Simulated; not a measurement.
Someone proposes this structure and relaxes it. C5H6, drawn as C#C/C=C\C.

```xyz
11

C      1.3940     0.2146    -0.5069
C      0.6234    -0.9816    -0.2757
C     -0.6291    -0.9518     0.1899
C     -1.3516     0.3208     0.5155
C      2.0387     1.2147    -0.7004
H      1.0838    -1.9374    -0.4898
H     -1.1492    -1.8901     0.3400
H     -1.4359     0.9538    -0.3930
H     -2.3727     0.0876     0.8834
H     -0.8058     0.8765     1.3071
H      2.6044     2.0929    -0.8701
```
Charge 0, spin multiplicity 1.

Question: Does this structure survive relaxation with PBE0-D3(BJ)/def2-TZVP, restricted, and what comes out?

Answer: After 8 energy evaluations the energy has fallen by 1.01 kcal/mol and the intended bonds are there. The end point (Cs): first-order saddle, 150i cm⁻¹. The lowest imaginary mode moves mainly H8, H10, H9. The symmetry of the start probably held the run here.
Followed downhill from there, the structure relaxes by a further 1.26 kcal/mol and now the bonds are those of the previous point (now against before: another conformation, C–C–C–H torsions 0/121/180° against 59/180°). The end point (Cs): minimum.

Final geometry:
```xyz
11

C      1.3798     0.2225    -0.6076
C      0.6428    -0.9338    -0.2485
C     -0.5812    -0.9139     0.2885
C     -1.3707     0.3042     0.5979
C      2.0286     1.1867    -0.9219
H      1.1286    -1.8874    -0.4326
H     -1.0407    -1.8710     0.5198
H     -0.8290     1.2115     0.3295
H     -2.3239     0.2933     0.0598
H     -1.6153     0.3450     1.6641
H      2.5998     2.0406    -1.1986
```

Another start of this set ends 2.47 kcal/mol lower at this level (C=C=CC=C; Cs). Bonds are judged by distance (1.2 times the sum of covalent radii, 1.32 for bridging hydrogen, 1.5 where pieces are held stiffly; atoms across a flat four-ring of two O, N, S or halogen bridges, and doubly bridged s-block atoms, are not joined).
